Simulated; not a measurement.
Trial structure: [YF3]+ (intended: bonds Y1–F2, Y1–F3, Y1–F4), bond Y1-F4 stretched by 0.5 A.

```xyz
4

Y     -0.1055     0.0502    -0.0445
F     -1.6734    -0.9076     0.0085
F     -0.0883     1.7466    -0.7519
F      1.8671    -0.8893     0.7878
```
Charge +1, spin multiplicity 2.

The numbers are results of PBE/def2-TZVP with def2 ECPs, unrestricted as run, not measurements.

After 8 energy evaluations the energy has fallen by 15.0 kcal/mol and the intended bonds are there. The end point (C2v): minimum.

Final geometry:
```xyz
4

Y     -0.0698     0.0332    -0.0295
F     -1.6922    -1.1322     0.0985
F      0.1100     1.8856    -0.7661
F      1.6519    -0.7868     0.6970
```

Another start of this set ends 3.86 kcal/mol lower at this level (same bonds; that end against this one: F–Y 1.91/2.10 against 2.00/2.04 Å; sorted bond angles differing by up to 57°, perhaps another electronic state; Cs). At the end point <S²> = 0.75. Spin–orbit coupling is left out, which matters for heavy atoms. The multiplicity was held at 2; other spin states were not compared, and one may lie lower. Bonds are judged by distance (1.2 times the sum of covalent radii, 1.32 for bridging hydrogen, 1.5 where pieces are held stiffly; atoms across a flat four-ring of two O, N, S or halogen bridges, and doubly bridged s-block atoms, are not joined).
